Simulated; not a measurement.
Reactions of GeH₈O₂Si₂ (`[SiH3][O][GeH2][O][SiH3]`).

Computed with an electronic-structure code on PBE0-D4/def2-TZVP structures; ΔE is electronic, products minus reactants. CCSD(T)/CBS is the MP2 limit (def2-TZVPP, def2-QZVPP) plus CCSD(T) − MP2 in def2-TZVPP, frozen cores. This one scheme is used for every species, atoms too. No spin–orbit coupling; open shells (•) take unrestricted orbitals. Spin–orbit coupling would lower the free atoms: a little for O, Si; clearly for Ge. For Ge, Mg, Se outer-core shells are correlated without core-valence functions, so the limit isn't a true one: a few kJ/mol of doubt a bond, and 10 to 20 or more in all where bonds break to atoms. Scalar relativity is left out up to krypton. Each species was taken in one conformer, which may not be the lowest.

(1) Order these by ΔE at CCSD(T)/CBS, lowest first. (An estimate is asked.)
A. `[SiH3][O][GeH2][O][SiH3]` + `NC(Cl)=[Se]` → `[SiH3]NC(Cl)=[Se]` + `[OH][GeH2][O][SiH3]`
B. `[SiH3][O][GeH2][O][SiH3]` + `[SiH3]P` → `[SiH3]P[SiH3]` + `[OH][GeH2][O][SiH3]`
C. `[SiH3][O][GeH2][O][SiH3]` + `[NH2][Mg][OH]` → `[NH2][Mg][O][SiH3]` + `[OH][GeH2][O][SiH3]`
D. `[SiH3][O][GeH2][O][SiH3]` → Ge• + 8 H• + 2 O• + 2 Si•
E. `[SiH3][O][GeH2][O][SiH3]` + H₂ → `[SiH3][O][GeH3]` + `O[SiH3]`
F. `[SiH3][O][GeH2][O][SiH3]` + H₂O → `[OH][GeH2][O][SiH3]` + `O[SiH3]`
G. `[SiH3][O][GeH2][O][SiH3]` + H₂S → `[SiH3][O][GeH2][SH]` + `O[SiH3]`

Largest T1 diagnostic: 0.016, for `NC(Cl)=[Se]`.

Answers

(1) C (-5.8 kcal/mol), G (+0.8 kcal/mol), F (+4.6 kcal/mol), E (+10.1 kcal/mol), A (+12.4 kcal/mol), B (+17.2 kcal/mol), D (+1021.6 kcal/mol).

Wall times of runs on species here (2 to 13 atoms): PBE0-D4/def2-TZVPP single point (14 runs), 0.05 to 5.5 s each; PBE0-D4/def2-TZVP relaxation (14 runs), 0.15 to 51 s each; MP2/def2-QZVPP single point (10 runs), 2.5 to 34 s each; PBE0-D4/def2-TZVP vibrational analysis (12 runs), 0.15 s to 3 min each. They ran on 2 to 8 threads of AMD EPYC 7B13 or Arm Neoverse V1 (where recorded). Some hosts were shared, and the program was a development build.
